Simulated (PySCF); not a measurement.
**Predicted spectroscopic data**

Level of theory: geometry: GFN2-xTB, shieldings: GIAO PBE0/pcSseg-1, in PySCF (rapidly exchanging positions averaged, isolated molecule, relativity neglected, one conformer).

δ = σ(ref) − σ, references computed at the same level: ¹H (σref 31.72) and ¹³C (σref 186.93) vs TMS. Splittings of carbon signals by F and P are missing where no couplings were computed. Where no couplings were computed, multiplicities follow the n + 1 count of equivalent neighbours, and m marks all less simple cases (inequivalent or close neighbours, rings, F or P nearby). Acid and N–H amide carbonyl carbons lie up to 10 ppm further downfield in solution (hydrogen bonding). Shifts are as computed. Against solution values, carbons near 30 ppm lie about +3 ppm off and those near 130 ppm about +5 ppm. Of 1309 compounds with measured shifts, 239 miss one by over three times the rms of a fit or turn the order of signals round; such compounds aren't used in these exercises. Groups on amide-type nitrogens are kept apart (slow C–N rotation). OH and NH positions are gas-phase values without hydrogen bonding to other molecules.

Compound 1 (C5H9NOSi). ¹H NMR (600 MHz, computed): δ 4.67 (m, 1H), 4.28 (m, 1H), 4.28 (m, 1H), 3.98 (m, 1H), 3.53 (m, 1H), 1.46 (m, 1H), 1.22 (m, 1H), 0.98 (m, 1H), 0.54 (m, 1H). ¹³C{¹H} NMR (computed): δ 123.8, 71.5, 67.6, 17.4, 10.4. Structure: `N#C[C@@H]1C[SiH2]CCO1`.

Compound 2 (C5H9NOSi). ¹H NMR (600 MHz, computed): δ 6.74 (m, 2H), 6.66 (m, 2H), 5.32 (s, 2H), 4.00 (s, 3H). ¹³C{¹H} NMR (computed): δ 124.0 (CH), 117.8 (CH), 53.3 (CH3). Structure: `O(C)[SiH2]n1cccc1`.

Compound 3 (C5H9NOSi). ¹H NMR (600 MHz, computed): δ 7.36 (m, 1H), 6.18 (m, 1H), 5.03 (m, 1H), 4.37 (m, 1H), 4.30 (m, 1H), 2.52 (s, 3H), 0.70 (br s, 1H). ¹³C{¹H} NMR (computed): δ 247.8, 158.9, 131.5, 58.5, 39.1. Structure: SMILES C1=C[Si@@H](C(C)=O)NC1.

Compound 4 (C3H7F3N2Si). ¹H NMR (600 MHz, computed): δ 5.19 (t, 1H), 1.52 (m, 2H), 0.44 (br s, 4H). ¹³C{¹H} NMR (computed): δ 168.2 (C), 138.2 (C), 21.6 (CH2). Structure: SMILES N[SiH](N)CC(F)=C(F)F.

Compound 5 (C5H9NOSi). ¹H NMR (600 MHz, computed): δ 5.50 (m, 1H), 5.39 (m, 1H), 4.76 (s, 2H), 4.22 (s, 2H), 3.53 (s, 2H), 0.40 (br s, 1H). ¹³C{¹H} NMR (computed): δ 241.1, 147.6, 123.8, 62.4, 54.1. Structure: SMILES C=C1CN[SiH2]C(=O)C1.

Compound 6 (C5H9NOSi). ¹H NMR (600 MHz, computed): δ 7.14 (d, 1H), 5.29 (br, 1H), 4.91 (m, 1H), 4.58 (br, 1H), 4.57 (m, 1H), 2.19 (m, 1H), 1.32 (d, 3H). ¹³C{¹H} NMR (computed): δ 166.1, 165.3, 150.1, 27.3, 19.7. Structure: `C[C@@H]1C=C(C(N)=O)[SiH2]1`.

Run times: 6 timed runs behind this (PBE0/pcSseg-1 NMR shielding; inputs of 16 to 17 atoms) took 33 to 70 s of wall time each (median 58 s), on one thread of Arm Neoverse N1 or Arm Neoverse V1. The hosts were shared with other jobs, which can slow a run.
